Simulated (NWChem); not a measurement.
System meant: AlNH$_{5}$F; SMILES of its parts N.[F][AlH2]

The following NWChem deck was run.

```
start job
memory heap 200 mb stack 900 mb global 1100 mb
geometry units angstroms noautoz
  Al    -0.640797     0.298554     0.000357
  H     -1.414971     0.186214     1.395050
  H     -1.413305     0.185190    -1.395178
  F      0.718341     1.305569     0.000894
  N      0.415228    -1.469376     0.001785
  H      1.016055    -1.525417    -0.822653
  H     -0.178820    -2.299976     0.007311
  H      1.022749    -1.519280     0.821720
end
basis spherical
  Al library def2-svp
  H library def2-svp
  F library def2-svp
  N library def2-svp
end
dft
  odft
  mult 2
  xc b3lyp
  iterations 150
  mulliken
end
task dft energy
```

End of the output:

```
 ==============================================================================
                                 internuclear angles
 ------------------------------------------------------------------------------
        center 1       |       center 2       |       center 3       |  degrees
 ------------------------------------------------------------------------------
    2 H                |   1 Al               |   3 H                |   121.49
    2 H                |   1 Al               |   4 F                |   115.50
    2 H                |   1 Al               |   5 N                |   100.80
    3 H                |   1 Al               |   4 F                |   115.51
    3 H                |   1 Al               |   5 N                |   100.81
    4 F                |   1 Al               |   5 N                |    95.68
    1 Al               |   5 N                |   6 H                |   110.37
    1 Al               |   5 N                |   7 H                |   113.58
    1 Al               |   5 N                |   8 H                |   110.33
    6 H                |   5 N                |   7 H                |   107.57
    6 H                |   5 N                |   8 H                |   107.17
    7 H                |   5 N                |   8 H                |   107.57
 ------------------------------------------------------------------------------
                            number of included internuclear angles:         12
 ==============================================================================

 Summary of "ao basis" -> "" (spherical)
 ------------------------------------------------------------------------------
       Tag                 Description            Shells   Functions and Types
 ---------------- ------------------------------  ------  ---------------------
 Al                         def2-svp                 8       18   4s3p1d
 H                          def2-svp                 3        5   2s1p
 F                          def2-svp                 6       14   3s2p1d
 N                          def2-svp                 6       14   3s2p1d

                                 NWChem DFT Module
                                 -----------------

 Summary of "ao basis" -> "ao basis" (spherical)
 ------------------------------------------------------------------------------
       Tag                 Description            Shells   Functions and Types
 ---------------- ------------------------------  ------  ---------------------
 Al                         def2-svp                 8       18   4s3p1d
 H                          def2-svp                 3        5   2s1p
 F                          def2-svp                 6       14   3s2p1d
 N                          def2-svp                 6       14   3s2p1d

  number of electrons :                   34
  multiplicity        :                    2
 ------------------------------------------------------------------------
  no. of electrons and multiplicity not compatible                  34
 ------------------------------------------------------------------------
 ------------------------------------------------------------------------
  current input line :
    26: task dft energy
 ------------------------------------------------------------------------
 ------------------------------------------------------------------------
 There is an error in the input file
 ------------------------------------------------------------------------
 For more information see the NWChem manual at https://nwchemgit.github.io

0: no. of electrons and multiplicity not compatible:Received an Error in Communication
```

Q: What is wrong, and how is it mended?

A: The program refused the input. Cause: the multiplicity doesn't fit the number of electrons (an even count wants an odd multiplicity, and the reverse). This input runs:
```
start job
memory heap 200 mb stack 900 mb global 1100 mb
geometry units angstroms noautoz
  Al    -0.640797     0.298554     0.000357
  H     -1.414971     0.186214     1.395050
  H     -1.413305     0.185190    -1.395178
  F      0.718341     1.305569     0.000894
  N      0.415228    -1.469376     0.001785
  H      1.016055    -1.525417    -0.822653
  H     -0.178820    -2.299976     0.007311
  H      1.022749    -1.519280     0.821720
end
basis spherical
  Al library def2-svp
  H library def2-svp
  F library def2-svp
  N library def2-svp
end
dft
  xc b3lyp
  iterations 150
  mulliken
end
task dft energy
```
It converges to -399.95668 Ha (B3LYP/def2-SVP).
